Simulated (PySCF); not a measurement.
Job file and geometry (Å, from GFN2-xTB) of an NMR shielding run on `C[Si@@H]1C=CO[C@H]1C(F)F`, C5H8F2OSi, GIAO PBE0/pcSseg-1 NMR shielding, non-relativistic, gas phase (PySCF); density fitting, a coarse starting grid and PySCF grid level 2 are the driver's defaults:

```
$ OMP_NUM_THREADS=1 python probes_run.py task.json out

{"job": {"kind": "nmr", "xc": "PBE0", "basis": "pcSseg-1"}, "charge": 0, "multiplicity": 1}
C     -1.609282     1.743114    -0.533422
Si    -0.356835     0.748171     0.486780
C      1.450379     1.182689     0.278784
C      2.077091     0.185528    -0.350277
O      1.426537    -0.921271    -0.760335
C      0.044875    -0.930942    -0.403281
C     -0.199054    -2.134788     0.485658
F     -1.532006    -2.321338     0.656619
F      0.312001    -1.944937     1.728281
H     -2.582666     1.261060    -0.540158
H     -1.288547     1.863942    -1.564747
H     -1.736968     2.733121    -0.108813
H     -0.826678     0.512132     1.852242
H      1.984721     2.057096     0.597225
H      3.125952     0.145281    -0.608549
H     -0.528233    -1.097420    -1.320477
H      0.231716    -3.069407     0.094559
```

Question: What does the program print?

Answer: 
```
coarse grid: 15272 points
cycle   1  E = -758.8507986838  dE =  1.277e+00  |g| = 8.460e-01  |ddm| = 3.707e+00
cycle   2  E = -758.7510094155  dE =  9.979e-02  |g| = 1.159e+00  |ddm| = 1.166e+00
cycle   3  E = -758.9810409910  dE = -2.300e-01  |g| = 8.531e-02  |ddm| = 6.944e-01
cycle   4  E = -758.9822469235  dE = -1.206e-03  |g| = 3.574e-02  |ddm| = 8.641e-02
cycle   5  E = -758.9825317348  dE = -2.848e-04  |g| = 6.118e-03  |ddm| = 3.212e-02
cycle   6  E = -758.9825389432  dE = -7.208e-06  |g| = 2.354e-03  |ddm| = 7.396e-03
final grid: 145360 points
cycle   7  E = -759.0596161822  dE = -3.374e-05  |g| = 1.341e-02  |ddm| = 2.587e-02
cycle   8  E = -759.0595595825  dE =  5.660e-05  |g| = 2.194e-02  |ddm| = 2.272e-02
cycle   9  E = -759.0596495382  dE = -8.996e-05  |g| = 2.361e-03  |ddm| = 1.520e-02
cycle  10  E = -759.0596508530  dE = -1.315e-06  |g| = 4.093e-04  |ddm| = 2.245e-03
cycle  11  E = -759.0596508810  dE = -2.807e-08  |g| = 1.577e-04  |ddm| = 3.949e-04
cycle  12  E = -759.0596508859  dE = -4.885e-09  |g| = 3.121e-05  |ddm| = 1.304e-04
cycle  13  E = -759.0596508861  dE = -1.983e-10  |g| = 8.900e-06  |ddm| = 2.814e-05
converged SCF energy = -759.0596508861

GIAO shielding tensors (ppm)
atom      isotropic    diamagn.    paramagn.     s11        s22        s33       span
  0 C      188.310     253.665     -65.355    182.786    189.304    192.840     10.054
  1 Si     362.706     881.354    -518.648    321.290    376.519    390.309     69.019
  2 C       92.017     262.916    -170.900     -7.808    117.138    166.720    174.528
  3 C       15.813     251.096    -235.283    -97.779     54.787     90.432    188.211
  4 O      175.732     397.448    -221.716     85.282    211.177    230.736    145.454
  5 C      110.118     255.169    -145.051     86.025     99.331    144.998     58.973
  6 C       64.499     238.698    -174.199     49.851     67.017     76.630     26.779
  7 F      315.977     473.490    -157.513    217.364    338.168    392.399    175.036
  8 F      309.217     475.032    -165.814    221.156    349.738    356.757    135.601
  9 H       31.370      30.443       0.927     26.676     29.029     38.405     11.729
 10 H       31.421      31.217       0.204     26.887     29.418     37.958     11.071
 11 H       31.241      28.925       2.316     26.594     28.173     38.955     12.360
 12 H       26.385      29.582      -3.197     22.823     25.730     30.603      7.780
 13 H       26.895      31.321      -4.426     25.640     26.861     28.183      2.543
 14 H       24.578      29.330      -4.752     21.834     24.461     27.440      5.606
 15 H       27.776      33.265      -5.489     25.007     27.469     30.852      5.845
 16 H       25.233      27.361      -2.128     22.889     23.575     29.235      6.345
```

Question: Turn these shieldings into chemical shifts. Chemical shifts δ = σref − σ; 13C (σ = 186.93 ppm), 29Si (σ = 349.16 ppm), 1H (σ = 31.72 ppm) against TMS; 17O (σ = 336.08 ppm) vs H2O; CFCl3 for 19F (σ = 170.95 ppm), all at this level.

Answer: Averaging equivalent atoms: C 3: 171.1; C 6: 122.4; C 2: 94.9; C 5: 76.8; C 0: -1.4; Si 1: -13.5; O 4: 160.3; F 8: -138.3; F 7: -145.0; H 14: 7.14; H 16: 6.48; H 12: 5.33; H 13: 4.82; H 15: 3.94; H 9/10/11: 0.37 ppm. Unscaled 19F shifts against computed CFCl3 carry errors that often reach 10 to 50 ppm. Experimental scales use liquid or dissolved standards, which lie at an offset from isolated H2O (liquid H2O: subtract about 36 ppm).

Size and cost of the density-fitted run: 200 basis functions, 100 s wall time (83 s CPU) on 1 thread of an AMD EPYC, shared host; peak memory 0.89 GiB.
